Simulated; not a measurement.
Correlation energies from several functionals, in hartree. Species: Bh7+ [Rn] 5f14; Cd [Kr] 4d10 5s2. All-electron calculation, non-relativistic Kohn-Sham, PBE, spin-polarised, spherical densities, point nucleus. Program: a radial shooting solver on a logarithmic mesh with Libxc functionals. Every spin shell is full or empty, so the densities are truly spherical. Functionals are evaluated on that one density, not self-consistently.

| functional | Bh7+ | Cd |
|---|---|---|
| PW92 | -11.221 | -4.5509 |
| PZ | -11.237 | -4.5491 |
| Wigner | -5.4851 | -2.5600 |
| PBE | -6.7412 | -2.5342 |
| PBEsol | -7.4949 | -2.8705 |
| LYP | -5.6991 | -2.4248 |
| PW91 | -7.2186 | -2.7373 |
| AM05 | -10.645 | -4.2352 |

Of two timed runs behind this, the shorter took 0.19 s of wall time and the longer 0.27 s, on one thread (processor not recorded).
